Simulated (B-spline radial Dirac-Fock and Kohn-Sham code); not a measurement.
# The M5-N45N45 Auger spectrum of No³⁺

System: No³⁺ in the configuration [Rn] 5f13, inside a Watson sphere of charge -3 and radius 2 Å (a model of the Madelung potential; inside it an electron's potential energy is raised by 21.6 eV).

The computed values come from a radial finite-basis atomic code: Dirac-Fock (average of configuration) total-energy differences with a finite nucleus, the Breit interaction including its frequency dependence, and self-energy and vacuum-polarisation corrections. The two-hole levels come from diagonalising the Coulomb interaction among the jj configurations; intensities are independent-particle Coulomb rates. Kinetic energies are from the vacuum level. Correlation energy is missing from these numbers. Open outer shells are spectators and are not coupled to the holes.

```
kinetic energy (eV)  J  leading jj holes (weight)  leading LS term (weight)  intensity (%)
             2377.1  0                N4N4 (1.00)                ³P0 (0.54)            0.2
             2390.8  2                N4N4 (1.00)                ³F2 (0.63)            0.5
             2459.3  4                N4N5 (1.00)                ¹G4 (0.84)           21.4
             2460.2  1                N4N5 (1.00)                ³P1 (1.00)            6.4
             2462.5  2                N4N5 (1.00)                ³P2 (0.51)           10.0
             2468.0  3                N4N5 (1.00)                ³F3 (1.00)           10.4
             2524.2  0                N5N5 (1.00)                ¹S0 (0.54)            5.6
             2535.9  2                N5N5 (1.00)                ¹D2 (0.48)           18.9
             2540.7  4                N5N5 (1.00)                ³F4 (0.84)           26.7
```

The strongest line, by its leading LS label ³F4, lies at 2540.7 eV. The mean weight of the leading component is 1.00 in jj and 0.71 in LS coupling, so jj labels describe these levels better.
